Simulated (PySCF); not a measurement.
Members of one family of related compounds. Method used: TDDFT PBE0/def2-SVPD, vertical, gas phase, core orbitals frozen in the response, def2 core potentials past Kr (PySCF). Geometries: PBE0-D3(BJ)/def2-SVP; one conformer of each isolated species. Triplets are in the Tamm–Dancoff approximation. Atoms past krypton carry core potentials; spin–orbit coupling is left out. Ions are computed without counter-ions or solvent.

**Question.** Rank by computed lowest singlet excitation energy, lowest first.
A. `[H][W-](<-[C-]#[O+])(<-[C-]#[O+])(<-[C-]#[O+])(<-[C-]#[O+])<-[C-]#[O+]` ([WH(CO)5]-)
B. `[O+]#[C-]->[W-]([GeH3])(<-[C-]#[O+])(<-[C-]#[O+])(<-[C-]#[O+])<-[C-]#[O+]` ([W(GeH3)(CO)5]-)
C. `N#C[S][W-](<-[C-]#[O+])(<-[C-]#[O+])(<-[C-]#[O+])(<-[C-]#[O+])<-[C-]#[O+]` ([W(SCN)(CO)5]-)
D. `C#[C][W-](<-[C-]#[O+])(<-[C-]#[O+])(<-[C-]#[O+])(<-[C-]#[O+])<-[C-]#[O+]` ([W(CCH)(CO)5]-)

**Answer.** C (2.77 eV), D (3.05 eV), A (3.22 eV), B (3.38 eV).

```csv
SMILES,S1 (eV),α (au),f (S1),gap (eV),first f ≥ 0.01 (nm),S1 mainly
N#C[S][W-](<-[C-]#[O+])(<-[C-]#[O+])(<-[C-]#[O+])(<-[C-]#[O+])<-[C-]#[O+],2.77,175.9,0.007,3.90,–,H→L (95%)
C#[C][W-](<-[C-]#[O+])(<-[C-]#[O+])(<-[C-]#[O+])(<-[C-]#[O+])<-[C-]#[O+],3.05,167.6,0.000,4.36,379,H-1/H→L+1/L+2 (≥80%)
[H][W-](<-[C-]#[O+])(<-[C-]#[O+])(<-[C-]#[O+])(<-[C-]#[O+])<-[C-]#[O+],3.22,144.4,0.000,4.73,–,H→L/L+1 (≥56%)
[O+]#[C-]->[W-]([GeH3])(<-[C-]#[O+])(<-[C-]#[O+])(<-[C-]#[O+])<-[C-]#[O+],3.38,178.8,0.000,4.88,–,H-1/H→L/L+1 (99%)
```

H and L stand for HOMO and LUMO; a dash means that no computed state gives the value. A slash joins orbitals within 0.01 eV of each other, whose weights are summed (≥ marks a lower bound).

Run times: 4 timed runs behind this (TDDFT PBE0/def2-SVPD; inputs of 12 to 15 atoms) needed 95 s to 4.2 min of wall time each, on one thread of Arm Neoverse N1 or Arm Neoverse V1. The hosts were shared with other jobs.
